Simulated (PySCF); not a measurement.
C$_{2}$H$_{6}$Zn, charge +1, doublet, at a GFN2-xTB geometry (such geometries of metal compounds can be far from the true shape) (a state made from the parent by changing its charge; the spin is typed, not shown lowest); PySCF with PBE/pcseg-1.

A correct input:

PySCF was given this input:
```python
from pyscf import gto, scf, dft

mol = gto.Mole()
mol.atom = '''
    Zn    0.000000    0.000000   -0.000000
    C     1.606730    0.230839   -1.292006
    H     2.248599   -0.630242   -1.126148
    H     2.080405    1.168535   -1.013931
    H     1.183561    0.253699   -2.292692
    C    -1.606730   -0.230839    1.292006
    H    -2.080405   -1.168535    1.013931
    H    -2.248599    0.630242    1.126148
    H    -1.183561   -0.253699    2.292692
'''
mol.basis = 'pcseg-1'
mol.charge = 1
mol.spin = 1
mol.verbose = 4
mol.build()

mf = dft.UKS(mol)
mf.xc = 'pbe'
mf.kernel()
```

It converges to -1858.28965 Eh.

Edit:
```diff
 mol.atom = '''
-    Zn    0.000000    0.000000   -0.000000
-    C     1.606730    0.230839   -1.292006
-    H     2.248599   -0.630242   -1.126148
-    H     2.080405    1.168535   -1.013931
-    H     1.183561    0.253699   -2.292692
-    C    -1.606730   -0.230839    1.292006
-    H    -2.080405   -1.168535    1.013931
-    H    -2.248599    0.630242    1.126148
-    H    -1.183561   -0.253699    2.292692
+Zn    0.00000000    0.00000000   -0.00000000
+C     1.60673033    0.23083927   -1.29200615
+H     2.24859929   -0.63024224   -1.12614841
+H     2.08040475    1.16853478   -1.01393138
+H     1.18356113    0.25369879   -2.29269150
+C    -1.60673033   -0.23083927    1.29200615
+H    -2.08040475   -1.16853478    1.01393138
+H    -2.24859929    0.63024224
+H    -1.18356113   -0.25369879    2.29269150
 '''
```

Task: What does the program do after this edit?

Result: The z coordinate of atom 8 was lost. The program stops before any SCF cycle: `ValueError: Coordinates error in H    -2.24859929    0.63024224`.

Edit:
```diff
-mf = dft.UKS(mol)
+mf = dft.RKS(mol)
 mf.xc = 'pbe'
```

Task: What happens when this is run?

Result: A restricted method was typed for an open shell. The run ends without an error, but with the result of another method (restricted open-shell): -1858.28834 Eh against -1858.28965 Eh for the correct input (0.82 kcal/mol). Signs: <S^2> 0.75 in place of 0.76.

Edit:
```diff
 '''
-mol.basis = 'pcseg-1'
+mol.basis = 'pcsegg-1'
 mol.charge = 1
```

Task: What happens when this is run?

Result: The basis name is misspelt as pcsegg-1. The program stops before any SCF cycle: `pyscf.lib.exceptions.BasisNotFoundError: pcsegg-1`.

Edit:
```diff
 mol.spin = 1
+mol.max_memory = 4
 mol.build()
```

Task: What does the program do after this edit?

Result: max_memory was typed in GB, but PySCF reads MB. The program accepts it and gives the same energy as the correct input, -1858.28965 Eh, so here the slip does no harm.
